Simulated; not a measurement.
Th, 90 electrons, occupied as [Rn] 6d2 7s2 (the NIST ground configuration).

Calculated with a radial shooting solver on a logarithmic mesh with Libxc functionals: Dirac Kohn-Sham, BLYP, spin-unpolarised, spherical densities, finite nucleus; open shells fill j = l - 1/2 first; Fermi nuclear charge, rms radius 5.7848 fm.

Energy parts (hartree):
part                       energy
total                 -26523.3934
kinetic                32074.8557
electron-nucleus      -68066.7641
Hartree                 9929.0943
exchange-correlation    -460.5793

Orbitals (lengths in bohr, moments of r in powers of bohr; <r^-3> diverges for s and p1/2):
orbital	occ.	eigenvalue (hartree)	<r^-3>	<1/r>	small-component weight
1s1/2	2	-4030.403	-	117.8	1.21e-01
2s1/2	2	-746.6209	-	29.66	2.84e-02
2p1/2	2	-720.1208	-	29.63	2.85e-02
2p3/2	4	-593.9452	32630	22.22	2.43e-02
3s1/2	2	-187.0663	-	10.82	9.71e-03
3p1/2	2	-174.8726	-	10.73	9.67e-03
3p3/2	4	-145.9764	8015	8.776	8.44e-03
3d3/2	4	-126.2471	1423	8.679	8.33e-03
3d5/2	6	-120.3157	1109	8.275	8.02e-03
4s1/2	2	-46.99131	-	4.632	3.49e-03
4p1/2	2	-41.50753	-	4.525	3.39e-03
4p3/2	4	-34.05960	2086	3.850	2.92e-03
4d3/2	4	-25.20906	345.2	3.667	2.71e-03
4d5/2	6	-23.83126	262.0	3.526	2.59e-03
4f5/2	6	-12.22148	63.48	3.248	2.25e-03
4f7/2	8	-11.87026	59.58	3.195	2.20e-03
5s1/2	2	-10.32623	-	2.036	1.09e-03
5p1/2	2	-8.23339	-	1.925	1.00e-03
5p3/2	4	-6.52497	476.6	1.678	8.42e-04
5d3/2	4	-3.45110	64.06	1.452	6.56e-04
5d5/2	6	-3.19983	47.99	1.401	6.21e-04
6s1/2	2	-1.65848	-	0.8638	2.68e-04
6p1/2	2	-1.05503	-	0.7645	2.14e-04
6p3/2	4	-0.76715	77.63	0.6627	1.68e-04
6d3/2	2	-0.11274	4.938	0.4193	6.71e-05
6d5/2	0	-0.09412	3.459	0.3954	5.96e-05
7s1/2	2	-0.15301	-	0.3068	3.67e-05
7p1/2	0	-0.05625	-	0.2286	1.94e-05
7p3/2	0	-0.03609	5.135	0.1924	1.36e-05

The highest occupied level is 6d3/2 at -3.068 eV. The density falls to 0.001 e/bohr^3 at r = 5.47 bohr. Summed over all electrons, <r^2> = 110.5 bohr^2, which gives a Langevin (diamagnetic) susceptibility term of -87.5 x 10^-6 cm^3/mol.

Run time: the run behind this took 0.23 s (wall time) on one thread (processor not recorded).
